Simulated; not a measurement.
U89+, configuration [He] 2s1. All-electron calculation, non-relativistic Kohn-Sham, LDA (Slater exchange, Perdew-Wang correlation), spin-unpolarised, spherical densities, point nucleus; relativity is left out, which matters for an element this heavy; without spin polarisation the odd electron is poorly described. Program: a radial shooting solver on a logarithmic mesh with Libxc functionals.

Unscreened Slater integrals over Kohn-Sham orbitals (eV).

F0(2s,2s): 371.29
F0(2s,1s): 518.28
G0(2s,1s): 53.754
F0(1s,1s): 1557.0

Timing: the calculation behind this took 0.02 s of wall time on one thread (processor not recorded).
